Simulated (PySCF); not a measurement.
Identify the unknown among the candidates.

All candidates are C4H4Cl2O2.

- Rotational structure: rotational constants A, B, C: 4.108, 0.600, 0.599 GHz [GFN2-xTB]
- NMR, other nuclei: isotropic shieldings of nuclei other than C and H, by class: -254 (2 O), 480 (2 Cl) ppm [GIAO PBE0/pcSseg-1]
- UV, strongest line: among the 8 lowest singlet transitions: S5 at 7.13 eV (174 nm, f = 0.046) [TDDFT CAM-B3LYP/def2-SVPD]
- 13C NMR: chemical shifts (computed TMS as zero) by class: 184.0 (2 C), 44.2 (2 C) ppm [GIAO PBE0/pcSseg-1]
- 1H NMR: chemical shifts (computed TMS as zero) by class: 3.00 (4 H) ppm [GIAO PBE0/pcSseg-1]
- UV, first state: lowest singlet excitation: 5.24 eV (236 nm, f = 0.000) [TDDFT CAM-B3LYP/def2-SVPD]

Electronic properties: PySCF, gas phase, density fitting. Levels stand in brackets. The structure is a single GFN2-xTB conformer in the gas phase; no vibrational or solvent corrections. Each NMR value is the plain mean over a class of atoms that symmetry, rotation or inversion makes alike.

Problem. Which candidate is it?
A. `CO/C(Cl)=C\C(=O)Cl`
B. `CO/C(=C\Cl)C(=O)Cl`
C. `O=C(Cl)CCC(=O)Cl`
D. `CO/C=C(/Cl)C(=O)Cl`

Solution. C. It is `O=C(Cl)CCC(=O)Cl`. Numbering: `[O:1]=[C:2]([Cl:3])[CH2:4][CH2:5][C:6](=[O:7])[Cl:8]`. Its formula, C4H4Cl2O2, gives 2 degrees of unsaturation: 0 rings and 2 π bonds in the structure found. 4 carbons fall into 2 classes; from least to most shielded: acyl halide carbon [C2/C6] (184.0 ppm, 2 C), sp3 carbon next to a carbonyl [C4/C5] (44.2 ppm, 2 C). All hydrogens form one class (3.00 ppm): methylene hydrogen. The other shieldings belong to: -254 ppm, carbonyl oxygen [O1/O7]; 480 ppm, chlorine bonded to C [Cl3/Cl8]. The optimised geometry has point group C2 and is an asymmetric top.

The others, at the same levels:
- `CO/C(=C\Cl)C(=O)Cl` fails: it has 4 carbon classes against 2; its computed 13C shifts are 168.0 (1 C), 153.7 (1 C), 125.1 (1 C), 60.2 (1 C) ppm, 1H shifts are 7.31 (1 H), 4.40 (3 H) ppm and lowest singlet excitation is 4.65 eV (266 nm, f = 0.000) (against 5.24 eV).
- `CO/C(Cl)=C\C(=O)Cl` fails: it has 4 carbon classes against 2; its computed 13C shifts are 170.0 (1 C), 166.6 (1 C), 105.9 (1 C), 59.1 (1 C) ppm, 1H shifts are 5.60 (1 H), 4.10 (3 H) ppm and rotational constant A is 2.864 GHz (against 4.108 GHz).
- `CO/C=C(/Cl)C(=O)Cl` fails: it has 4 carbon classes against 2; its computed 13C shifts are 169.1 (1 C), 167.9 (1 C), 117.8 (1 C), 62.4 (1 C) ppm, 1H shifts are 7.11 (1 H), 4.03 (3 H) ppm and rotational constant A is 2.221 GHz (against 4.108 GHz).

Each candidate is one conformer, not necessarily the lowest. The conformers computed, where there is a choice (atom-mapped SMILES and torsion angles):
- `[O:1]=[C:2]([Cl:3])[CH2:4][CH2:5][C:6](=[O:7])[Cl:8]`: O1–C2–C4–C5 -8°, C2–C4–C5–C6 -70°, C4–C5–C6–O7 -8°
- `[CH3:1][O:2]/[C:3](=[CH:4]\[Cl:5])[C:6](=[O:7])[Cl:8]`: C1–O2–C3–C4 -1°, O2–C3–C6–O7 -1°
- `[CH3:1][O:2]/[C:3]([Cl:4])=[CH:5]\[C:6](=[O:7])[Cl:8]`: C1–O2–C3–Cl4 1°, C3–C5–C6–O7 -1°
- `[CH3:1][O:2]/[CH:3]=[C:4](/[Cl:5])[C:6](=[O:7])[Cl:8]`: C1–O2–C3–C4 178°, C3–C4–C6–O7 0°

Timing: 8 timed runs behind this (inputs of 12 atoms) needed 21 s to 1.8 min of wall time each (median 35 s), on one thread of various Arm Neoverse and Intel Xeon processors (where recorded). Of these: PBE0/pcSseg-1 NMR shielding (4 runs), 21 to 28 s each; TDDFT B3LYP/def2-SVPD, 42 s; TDDFT CAM-B3LYP/def2-SVPD (2 runs), 47 to 51 s each. Each time covers all that its run computed. Some hosts were shared with other jobs, which can slow a run.
